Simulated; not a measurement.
Values are calculated unless marked as measured or tabulated.
The rhenium ion Re+, configuration [Xe] 4f14 5d5 6s1 (the NIST ground configuration).

Level of theory: Dirac Kohn-Sham, PBEsol, spin-unpolarised, spherical densities, finite nucleus; open shells are shared between the two j in proportion to 2j + 1; Fermi nuclear charge, rms radius 5.3698 fm (a radial shooting solver on a logarithmic mesh with Libxc functionals).

Energy parts (Ry):
total: -33419.5080
kinetic: 37769.5293
electron-nucleus: -83557.1763
Hartree: 13023.6628
exchange-correlation: -655.5239

Orbitals (lengths in bohr, moments of r in powers of bohr; r(90%) holds 90 % of the orbital's charge):
[
 {"orbital": "1s1/2", "occ.": "2", "eigenvalue (Ry)": "-5256.174", "<r>": "0.01805", "r(90%)": "0.0329", "<r^4>": "5.467e-07"},
 {"orbital": "2s1/2", "occ.": "2", "eigenvalue (Ry)": "-911.2309", "<r>": "0.07561", "r(90%)": "0.118", "<r^4>": "0.00008135"},
 {"orbital": "2p1/2", "occ.": "2", "eigenvalue (Ry)": "-872.2257", "<r>": "0.06247", "r(90%)": "0.104", "<r^4>": "0.00004883"},
 {"orbital": "2p3/2", "occ.": "4", "eigenvalue (Ry)": "-766.4760", "<r>": "0.07055", "r(90%)": "0.115", "<r^4>": "0.00007198"},
 {"orbital": "3s1/2", "occ.": "2", "eigenvalue (Ry)": "-211.3754", "<r>": "0.1970", "r(90%)": "0.290", "<r^4>": "0.002997"},
 {"orbital": "3p1/2", "occ.": "2", "eigenvalue (Ry)": "-193.9068", "<r>": "0.1870", "r(90%)": "0.281", "<r^4>": "0.002637"},
 {"orbital": "3p3/2", "occ.": "4", "eigenvalue (Ry)": "-170.9449", "<r>": "0.2019", "r(90%)": "0.302", "<r^4>": "0.003513"},
 {"orbital": "3d3/2", "occ.": "4", "eigenvalue (Ry)": "-141.5015", "<r>": "0.1765", "r(90%)": "0.275", "<r^4>": "0.002374"},
 {"orbital": "3d5/2", "occ.": "6", "eigenvalue (Ry)": "-136.5152", "<r>": "0.1811", "r(90%)": "0.281", "<r^4>": "0.002590"},
 {"orbital": "4s1/2", "occ.": "2", "eigenvalue (Ry)": "-44.53432", "<r>": "0.4406", "r(90%)": "0.633", "<r^4>": "0.06990"},
 {"orbital": "4p1/2", "occ.": "2", "eigenvalue (Ry)": "-37.23981", "<r>": "0.4451", "r(90%)": "0.648", "<r^4>": "0.07600"},
 {"orbital": "4p3/2", "occ.": "4", "eigenvalue (Ry)": "-31.87617", "<r>": "0.4786", "r(90%)": "0.696", "<r^4>": "0.1013"},
 {"orbital": "4d3/2", "occ.": "4", "eigenvalue (Ry)": "-19.87680", "<r>": "0.4935", "r(90%)": "0.740", "<r^4>": "0.1284"},
 {"orbital": "4d5/2", "occ.": "6", "eigenvalue (Ry)": "-18.88565", "<r>": "0.5049", "r(90%)": "0.756", "<r^4>": "0.1405"},
 {"orbital": "5s1/2", "occ.": "2", "eigenvalue (Ry)": "-6.82292", "<r>": "1.037", "r(90%)": "1.49", "<r^4>": "2.147"},
 {"orbital": "5p1/2", "occ.": "2", "eigenvalue (Ry)": "-4.61512", "<r>": "1.137", "r(90%)": "1.66", "<r^4>": "3.287"},
 {"orbital": "5p3/2", "occ.": "4", "eigenvalue (Ry)": "-3.80596", "<r>": "1.240", "r(90%)": "1.81", "<r^4>": "4.689"},
 {"orbital": "4f5/2", "occ.": "6", "eigenvalue (Ry)": "-3.77822", "<r>": "0.5762", "r(90%)": "0.947", "<r^4>": "0.3896"},
 {"orbital": "4f7/2", "occ.": "8", "eigenvalue (Ry)": "-3.59353", "<r>": "0.5850", "r(90%)": "0.963", "<r^4>": "0.4178"},
 {"orbital": "5d3/2", "occ.": "2", "eigenvalue (Ry)": "-0.99628", "<r>": "1.811", "r(90%)": "2.84", "<r^4>": "28.82"},
 {"orbital": "6s1/2", "occ.": "1", "eigenvalue (Ry)": "-0.93528", "<r>": "2.853", "r(90%)": "4.16", "<r^4>": "128.9"},
 {"orbital": "5d5/2", "occ.": "3", "eigenvalue (Ry)": "-0.92781", "<r>": "1.880", "r(90%)": "2.96", "<r^4>": "33.79"},
 {"orbital": "6p1/2", "occ.": "0", "eigenvalue (Ry)": "-0.55769", "<r>": "3.563", "r(90%)": "5.28", "<r^4>": "330.0"},
 {"orbital": "6p3/2", "occ.": "0", "eigenvalue (Ry)": "-0.49228", "<r>": "3.883", "r(90%)": "5.74", "<r^4>": "461.0"}
]

The highest occupied level is 5d5/2 at -12.624 eV. Summed over all electrons, <r^2> = 53.45 bohr^2, which gives a Langevin (diamagnetic) susceptibility term of -42.3 x 10^-6 cm^3/mol. The density falls to 0.001 e/bohr^3 at r = 4.23 bohr. The electron density at the nucleus is 1.545e+06 e/bohr^3.

Timing: the run behind this took 0.25 s on one thread (processor not recorded).
